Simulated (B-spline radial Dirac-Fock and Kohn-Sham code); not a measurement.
These are calculated numbers from a radial atomic solver; the model is configuration-average Dirac-Fock orbitals.

Q: This computed X-ray form factor belongs to an atom or ion in its tabulated ground configuration. Which?

| sin θ/λ (Å⁻¹) | f₀ |
| --- | --- |
| 0.15 | 4.999 |
| 0.2 | 4.998 |
| 0.24 | 4.997 |
| 0.28 | 4.996 |
| 0.46 | 4.989 |
| 0.89 | 4.959 |
| 1.05 | 4.943 |
| 2.4 | 4.713 |
| 2.84 | 4.606 |

A: Sg¹⁰¹⁺, with 5 electrons in [He] 2s2 2p1. f₀ tends to the number of electrons as s goes to zero, which the first rows give only roughly, and the rate of fall reflects the nuclear charge, 106.
